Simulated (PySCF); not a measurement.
CF3O2S, charge -1, singlet, geometry from GFN2-xTB (a state made from the parent by changing its charge); CASSCF(4,4)/STO-3G (PySCF).

Input for PySCF:
```python
from pyscf import gto, scf, mcscf
import numpy

mol = gto.Mole()
mol.atom = '''
    O     1.39765060   -1.43317351    0.07378778
    S     1.15610877   -0.06131006   -0.39426016
    O     1.67599338    0.96800975    0.51658636
    C    -0.87003585    0.10204995   -0.00648701
    F    -1.24072096   -0.09181713    1.27781681
    F    -1.36111726    1.32754245   -0.35423834
    F    -1.60557034   -0.78128407   -0.74312386
'''
mol.basis = 'sto-3g'
mol.charge = -1
mol.verbose = 4
mol.build()

mf = scf.RHF(mol)
mf.kernel()
mc = mcscf.CASSCF(mf, 4, 4)
mc.fix_spin_(ss=0.0)
mc.kernel()
occ = numpy.linalg.eigvalsh(mc.fcisolver.make_rdm1(mc.ci, mc.ncas, mc.nelecas))[::-1]
ss = mc.fcisolver.spin_square(mc.ci, mc.ncas, mc.nelecas)[0]
print('natural occupations', occ.round(4), ' <S^2>', round(ss, 4))
```

It wrote (shortened):

```
PySCF version 2.14.0

[INPUT] verbose = 4
[INPUT] num. atoms = 7
[INPUT] num. electrons = 66
[INPUT] charge = -1
[INPUT] spin (= nelec alpha-beta = 2S) = 0
[INPUT] symmetry False subgroup None
[INPUT] Mole.unit = angstrom
[INPUT] Symbol           X                Y                Z      unit          X                Y                Z       unit  Magmom
[...]
nuclear repulsion = 417.809874828319
number of shells = 23
number of NR pGTOs = 117
number of NR cGTOs = 39
basis = sto-3g
ecp = {}

******** <class 'pyscf.scf.hf.RHF'> ********
method = RHF
initial guess = minao
damping factor = 0
level_shift factor = 0
DIIS = <class 'pyscf.scf.diis.CDIIS'>
diis_start_cycle = 1
diis_space = 8
diis_damp = 0
SCF conv_tol = 1e-09
SCF conv_tol_grad = None
SCF max_cycles = 50
direct_scf = True
direct_scf_tol = 1e-13
Set gradient conv threshold to 3.16228e-05
Initial guess from minao.
init E= -873.163992752985
[...]
cycle= 1 E= -871.579985931755  delta_E= 1.58  |g|= 0.992  |ddm|= 4.01
[...]
cycle= 2 E= -871.895551506848  delta_E= -0.316  |g|= 0.521  |ddm|= 2.56
[...]
cycle= 3 E= -871.991105795843  delta_E= -0.0956  |g|= 0.0653  |ddm|= 0.882
[...]
cycle= 4 E= -871.994779682583  delta_E= -0.00367  |g|= 0.0191  |ddm|= 0.218
[...]
cycle= 5 E= -871.995138999515  delta_E= -0.000359  |g|= 0.00754  |ddm|= 0.0675
[...]
cycle= 6 E= -871.995197873659  delta_E= -5.89e-05  |g|= 0.00186  |ddm|= 0.0326
[...]
cycle= 7 E= -871.995200918795  delta_E= -3.05e-06  |g|= 0.00028  |ddm|= 0.00716
[...]
cycle= 8 E= -871.995200994984  delta_E= -7.62e-08  |g|= 6.06e-05  |ddm|= 0.00118
[...]
cycle= 9 E= -871.995200998427  delta_E= -3.44e-09  |g|= 1.48e-05  |ddm|= 0.000227
[...]
cycle= 10 E= -871.995200998675  delta_E= -2.48e-10  |g|= 2.59e-06  |ddm|= 7.2e-05
[...]
Extra cycle  E= -871.995200998683  delta_E= -7.28e-12  |g|= 1.47e-06  |ddm|= 7.59e-06
converged SCF energy = -871.995200998683

******** <class 'pyscf.mcscf.mc1step.CASSCF'> ********
CAS (2e+2e, 4o), ncore = 31, nvir = 4
max_cycle_macro = 50
max_cycle_micro = 4
conv_tol = 1e-07
conv_tol_grad = None
orbital rotation max_stepsize = 0.02
orbital rotation threshold for CI restart = 0.01
augmented hessian ah_max_cycle = 30
augmented hessian ah_conv_tol = 1e-12
augmented hessian ah_linear dependence = 1e-14
augmented hessian ah_level shift = 1e-08
augmented hessian ah_start_tol = 2.5
augmented hessian ah_start_cycle = 3
augmented hessian ah_grad_trust_region = 3
kf_trust_region = 3
kf_interval = 4
ci_response_space = 4
ci_grad_trust_region = 3
with_dep4 0
natorb = False
canonicalization = True
sorting_mo_energy = False
ao2mo_level = 2
internal_rotation = False
******** <class 'pyscf.fci.addons.SpinPenaltyFCISolver'> ********
max. cycles = 50
conv_tol = 1e-08
davidson only = True
linear dependence = 1e-12
level shift = 0.001
max iter space = 12
nroots = 1
pspace_size = 400
spin = None
CASCI E = -872.013223005533  S^2 = 0.0000000
Set conv_tol_grad to 0.000316228
macro iter   1 ( 21 JK    4 micro), CASSCF E = -872.019205907705  dE = -5.98290217e-03  S^2 = 0.0000000
               |grad[o]|=0.034  |grad[c]|=0.0174  |ddm|=0.0652  |maxRot[o]|=0.253
macro iter   2 ( 21 JK    4 micro), CASSCF E = -872.019866999609  dE = -6.61091904e-04  S^2 = 0.0000000
               |grad[o]|=0.0103  |grad[c]|=0.00775  |ddm|=0.0045  |maxRot[o]|=0.117
macro iter   3 ( 21 JK    4 micro), CASSCF E = -872.019970358593  dE = -1.03358984e-04  S^2 = 0.0000000
               |grad[o]|=0.00635  |grad[c]|=0.0124  |ddm|=0.00385  |maxRot[o]|=0.0144
macro iter   4 ( 21 JK    4 micro), CASSCF E = -872.020034598101  dE = -6.42395078e-05  S^2 = 0.0000000
               |grad[o]|=0.0048  |grad[c]|=0.0121  |ddm|=0.00415  |maxRot[o]|=0.0131
macro iter   5 ( 21 JK    4 micro), CASSCF E = -872.020069309833  dE = -3.47117325e-05  S^2 = 0.0000000
               |grad[o]|=0.00354  |grad[c]|=0.0115  |ddm|=0.00383  |maxRot[o]|=0.0128
macro iter   6 ( 21 JK    4 micro), CASSCF E = -872.020085457083  dE = -1.61472500e-05  S^2 = 0.0000000
               |grad[o]|=0.00275  |grad[c]|=0.0112  |ddm|=0.00383  |maxRot[o]|=0.0141
macro iter   7 ( 21 JK    4 micro), CASSCF E = -872.020093462000  dE = -8.00491728e-06  S^2 = 0.0000000
               |grad[o]|=0.0023  |grad[c]|=0.0108  |ddm|=0.00346  |maxRot[o]|=0.0142
macro iter   8 ( 21 JK    4 micro), CASSCF E = -872.020096080600  dE = -2.61859986e-06  S^2 = 0.0000000
               |grad[o]|=0.00206  |grad[c]|=0.0105  |ddm|=0.0034  |maxRot[o]|=0.016
macro iter   9 ( 21 JK    4 micro), CASSCF E = -872.020098131991  dE = -2.05139042e-06  S^2 = 0.0000000
               |grad[o]|=0.00195  |grad[c]|=0.0102  |ddm|=0.00279  |maxRot[o]|=0.0203
macro iter  10 ( 21 JK    4 micro), CASSCF E = -872.020095010066  dE =  3.12192424e-06  S^2 = 0.0000000
               |grad[o]|=0.00192  |grad[c]|=0.0105  |ddm|=0.00242  |maxRot[o]|=0.0277
macro iter  11 ( 21 JK    4 micro), CASSCF E = -872.020326195758  dE = -2.31185691e-04  S^2 = 0.0000000
               |grad[o]|=0.00191  |grad[c]|=0.00761  |ddm|=0.000929  |maxRot[o]|=0.0479
macro iter  12 ( 12 JK    3 micro), CASSCF E = -872.020774867885  dE = -4.48672128e-04  S^2 = 0.0000000
               |grad[o]|=0.00197  |grad[c]|= 0.01  |ddm|=0.00168  |maxRot[o]|=0.0819
macro iter  13 ( 21 JK    4 micro), CASSCF E = -872.020813546119  dE = -3.86782342e-05  S^2 = 0.0000000
               |grad[o]|=0.00216  |grad[c]|=0.00675  |ddm|=0.000977  |maxRot[o]|=0.0138
macro iter  14 ( 21 JK    4 micro), CASSCF E = -872.020854815016  dE = -4.12688967e-05  S^2 = 0.0000000
               |grad[o]|=0.00203  |grad[c]|=0.009  |ddm|=0.00125  |maxRot[o]|=0.0294
macro iter  15 ( 21 JK    4 micro), CASSCF E = -872.020874116297  dE = -1.93012809e-05  S^2 = 0.0000000
               |grad[o]|=0.00199  |grad[c]|=0.00986  |ddm|=0.00136  |maxRot[o]|=0.0286
macro iter  16 ( 21 JK    4 micro), CASSCF E = -872.020901035606  dE = -2.69193091e-05  S^2 = 0.0000000
               |grad[o]|=0.00199  |grad[c]|=0.0108  |ddm|=0.00182  |maxRot[o]|=0.0259
[...]
               |grad[o]|=0.0021  |grad[c]|=0.0115  |ddm|=0.00417  |maxRot[o]|=0.0207
macro iter  22 ( 21 JK    4 micro), CASSCF E = -872.021102240305  dE = -3.39724998e-05  S^2 = 0.0000000
               |grad[o]|=0.00212  |grad[c]|=0.0113  |ddm|=0.00451  |maxRot[o]|=0.0231
macro iter  23 ( 21 JK    4 micro), CASSCF E = -872.021141130795  dE = -3.88904901e-05  S^2 = 0.0000000
               |grad[o]|=0.00215  |grad[c]|=0.0109  |ddm|=0.00482  |maxRot[o]|=0.0462
macro iter  24 ( 21 JK    4 micro), CASSCF E = -872.021396629047  dE = -2.55498252e-04  S^2 = 0.0000000
               |grad[o]|=0.00218  |grad[c]|=0.0135  |ddm|=0.012  |maxRot[o]|=0.144
macro iter  25 ( 21 JK    4 micro), CASSCF E = -872.021256224398  dE =  1.40404649e-04  S^2 = 0.0000000
               |grad[o]|=0.00294  |grad[c]|=0.0368  |ddm|=0.0945  |maxRot[o]|=0.224
macro iter  26 ( 21 JK    4 micro), CASSCF E = -872.021793178596  dE = -5.36954198e-04  S^2 = 0.0000000
               |grad[o]|=0.00987  |grad[c]|=0.00594  |ddm|=0.00306  |maxRot[o]|=0.0735
macro iter  27 ( 21 JK    4 micro), CASSCF E = -872.022469993225  dE = -6.76814629e-04  S^2 = 0.0000000
               |grad[o]|=0.00837  |grad[c]|=0.0173  |ddm|=0.0125  |maxRot[o]|=0.106
macro iter  28 ( 21 JK    4 micro), CASSCF E = -872.023096435787  dE = -6.26442562e-04  S^2 = 0.0000000
               |grad[o]|=0.00692  |grad[c]|=0.0161  |ddm|=0.0113  |maxRot[o]|=0.155
macro iter  29 ( 21 JK    4 micro), CASSCF E = -872.023421874585  dE = -3.25438798e-04  S^2 = 0.0000000
               |grad[o]|=0.0048  |grad[c]|=0.014  |ddm|=0.0045  |maxRot[o]|= 0.12
macro iter  30 ( 21 JK    4 micro), CASSCF E = -872.023378701633  dE =  4.31729516e-05  S^2 = 0.0000000
               |grad[o]|=0.00562  |grad[c]|=0.00725  |ddm|=0.00911  |maxRot[o]|=0.144
macro iter  31 ( 21 JK    4 micro), CASSCF E = -872.023491228683  dE = -1.12527050e-04  S^2 = 0.0000000
               |grad[o]|=0.00693  |grad[c]|=0.00109  |ddm|=0.00148  |maxRot[o]|=0.0669
macro iter  32 ( 21 JK    4 micro), CASSCF E = -872.023515204073  dE = -2.39753900e-05  S^2 = 0.0000000
               |grad[o]|=0.00477  |grad[c]|=0.00249  |ddm|=0.00572  |maxRot[o]|=0.0299
macro iter  33 ( 21 JK    4 micro), CASSCF E = -872.023508527149  dE =  6.67692461e-06  S^2 = 0.0000000
               |grad[o]|=0.004  |grad[c]|=0.00396  |ddm|=0.00972  |maxRot[o]|=0.019
macro iter  34 ( 21 JK    4 micro), CASSCF E = -872.023528226012  dE = -1.96988632e-05  S^2 = 0.0000000
               |grad[o]|=0.00337  |grad[c]|=0.00115  |ddm|=0.00114  |maxRot[o]|=0.0348
macro iter  35 ( 21 JK    4 micro), CASSCF E = -872.023542092333  dE = -1.38663211e-05  S^2 = 0.0000000
               |grad[o]|=0.00307  |grad[c]|=0.00226  |ddm|=0.00514  |maxRot[o]|=0.0185
macro iter  36 ( 21 JK    4 micro), CASSCF E = -872.023532396186  dE =  9.69614700e-06  S^2 = 0.0000000
               |grad[o]|=0.00264  |grad[c]|=0.00395  |ddm|=0.00981  |maxRot[o]|=0.00852
macro iter  37 ( 21 JK    4 micro), CASSCF E = -872.023557018148  dE = -2.46219624e-05  S^2 = 0.0000000
               |grad[o]|=0.0024  |grad[c]|=0.00112  |ddm|=0.00134  |maxRot[o]|=0.0328
macro iter  38 ( 21 JK    4 micro), CASSCF E = -872.023571592042  dE = -1.45738934e-05  S^2 = 0.0000000
               |grad[o]|=0.00202  |grad[c]|=0.00234  |ddm|=0.00546  |maxRot[o]|=0.0224
macro iter  39 ( 21 JK    4 micro), CASSCF E = -872.023561456262  dE =  1.01357797e-05  S^2 = 0.0000000
               |grad[o]|=0.00175  |grad[c]|=0.00407  |ddm|=0.0101  |maxRot[o]|=0.00861
macro iter  40 ( 21 JK    4 micro), CASSCF E = -872.023593178328  dE = -3.17220655e-05  S^2 = 0.0000000
               |grad[o]|=0.00178  |grad[c]|=0.00115  |ddm|=0.00159  |maxRot[o]|=0.0323
macro iter  41 ( 21 JK    4 micro), CASSCF E = -872.023606384631  dE = -1.32063029e-05  S^2 = 0.0000000
               |grad[o]|=0.00135  |grad[c]|=0.00242  |ddm|=0.00575  |maxRot[o]|=0.0216
macro iter  42 ( 21 JK    4 micro), CASSCF E = -872.023594907905  dE =  1.14767253e-05  S^2 = 0.0000000
               |grad[o]|=0.00122  |grad[c]|=0.00417  |ddm|=0.0104  |maxRot[o]|=0.0066
macro iter  43 ( 21 JK    4 micro), CASSCF E = -872.023632656439  dE = -3.77485339e-05  S^2 = 0.0000000
               |grad[o]|=0.00145  |grad[c]|=0.00118  |ddm|=0.0018  |maxRot[o]|=0.0322
macro iter  44 ( 21 JK    4 micro), CASSCF E = -872.023644324140  dE = -1.16677005e-05  S^2 = 0.0000000
               |grad[o]|=0.00101  |grad[c]|=0.0025  |ddm|=0.00613  |maxRot[o]|=0.021
macro iter  45 (  7 JK    2 micro), CASSCF E = -872.023698973057  dE = -5.46489172e-05  S^2 = 0.0000000
               |grad[o]|=0.000958  |grad[c]|=0.00125  |ddm|=0.00896  |maxRot[o]|=0.0468
macro iter  46 (  7 JK    2 micro), CASSCF E = -872.023780058687  dE = -8.10856304e-05  S^2 = 0.0000000
               |grad[o]|=0.000992  |grad[c]|=0.00225  |ddm|=0.0119  |maxRot[o]|=0.0572
macro iter  47 (  7 JK    2 micro), CASSCF E = -872.023890953954  dE = -1.10895267e-04  S^2 = 0.0000000
               |grad[o]|=0.00211  |grad[c]|=0.0034  |ddm|=0.0123  |maxRot[o]|=0.0632
macro iter  48 ( 17 JK    4 micro), CASSCF E = -872.023991037103  dE = -1.00083149e-04  S^2 = 0.0000000
               |grad[o]|=0.00362  |grad[c]|=0.00882  |ddm|=0.0104  |maxRot[o]|=0.0937
macro iter  49 ( 21 JK    4 micro), CASSCF E = -872.022709715730  dE =  1.28132137e-03  S^2 = 0.0000000
               |grad[o]|=0.00398  |grad[c]|=0.0339  |ddm|=0.049  |maxRot[o]|=0.281
macro iter  50 ( 21 JK    4 micro), CASSCF E = -872.023440503638  dE = -7.30787908e-04  S^2 = 0.0000000
               |grad[o]|=0.014  |grad[c]|=0.00603  |ddm|=0.00947  |maxRot[o]|= 0.05
1-step CASSCF not converged,  50 macro (995 JK 193 micro) steps
CASSCF canonicalization
Density matrix diagonal elements [1.96519751 1.9590098  0.07378825 0.00200445]
CASSCF energy = -872.023440503638
CASCI E = -872.023440503638  E(CI) = -2.37917025362526  S^2 = 0.0000000
natural occupations [1.9873e+00 1.9377e+00 7.3100e-02 1.9000e-03]  <S^2> 0.0
```

Convergence was not reached.
